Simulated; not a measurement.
Reactions of C2H8AlFSi (`[CH3][AlH][SiH2]CF`).

Computed with an electronic-structure code on PBE0-D4/def2-TZVP structures; ΔE is electronic, products minus reactants. CBS: MP2 limit from def2 TZ/QZ plus the TZ coupled-cluster correction, frozen cores. This one scheme is used for every species. DFT in def2-TZVPP. def2 core potentials past Kr. For Br, I, Sn outer-core shells are correlated without core-valence functions, which leaves a few kJ/mol of doubt a bond. Scalar relativity is left out up to krypton. One conformer a species, not always the lowest. Close contacts that the SMILES don't draw, and that count in the energies: F···Al 2.06 Å in `[CH3][AlH][SiH2]CF`; H···Al 1.98 Å in `[CH3][AlH][SiH2]S[SiH3]`.

| reaction | ωB97X-V (kcal/mol) |
| --- | --- |
| `[CH3][AlH][SiH2]CF` + `O[SiH3]` → `[CH3][AlH][O][SiH3]` + `FC[SiH3]` | -33.5 |
| `[CH3][AlH][SiH2]CF` + `CI` → `[CH3][AlH][CH3]` + `FC[SiH2]I` | -24.5 |
| `[CH3][AlH][SiH2]CF` + `[Br][SnH3]` → `[CH3][AlH][SiH2][SnH3]` + `FCBr` | 29.2 |
| `[CH3][AlH][SiH2]CF` + CH₃OH → `CO[SiH2]CF` + `[CH3][AlH2]` | -15.9 |
| `[CH3][AlH][SiH2]CF` + `CO[SiH2][SnH3]` → `CO[SiH2]CF` + `[CH3][AlH][SiH2][SnH3]` | -0.5 |
| `[CH3][AlH][SiH2]CF` + `CBNC` → `C[SiH2]CF` + `CB[NH][AlH][CH3]` | -30.1 |
| `[CH3][AlH][SiH2]CF` + HBr → `[CH3][AlH][Br]` + `FC[SiH3]` | -34.9 |
| `[CH3][AlH][SiH2]CF` + `N[SiH](N)F` → `N[Si](N)(F)CF` + `[CH3][AlH][SiH3]` | 2.8 |
| `[CH3][AlH][SiH2]CF` + `F[SiH2]NC[SiH3]` → `[CH3][AlH][NH]C[SiH3]` + `FC[SiH2][SiH2]F` | 1.1 |
| `[CH3][AlH][SiH2]CF` + `O[SiH](O)S[SiH3]` → `[CH3][AlH][SiH2]S[SiH3]` + `O[SiH](O)CF` | 3.1 |

Q: Give the CCSD(T)/CBS values in the same order. (Estimate.)

A: Computed: -33.6, -24.6, 28.8, -15.2, -0.7, -31.3, -35.3, 3.5, 1.4, 2.5 kcal/mol.

Largest T1 diagnostic: 0.013, for `CO[SiH2][SnH3]`.

Wall times of runs on species here (2 to 15 atoms): PBE0-D4/def2-TZVPP single point (28 runs), 0.5 to 14 s each on 2 to 4 threads; wB97X-V/def2-TZVPP single point (28 runs), 1.1 to 29 s each on 2 to 4 threads; PBE0-D4/def2-TZVP vibrational analysis (22 runs), 3.5 s to 5.9 min each on 2 to 4 threads; CCSD(T)/def2-TZVPP single point (28 runs), 0.89 s to 14 min each on 2 to 4 threads, plus one NVIDIA H100 GPU for one of the runs. They ran on various AMD EPYC, Arm Neoverse and Intel Xeon processors (where recorded). Some hosts and some GPUs were shared, and the program was a development build.
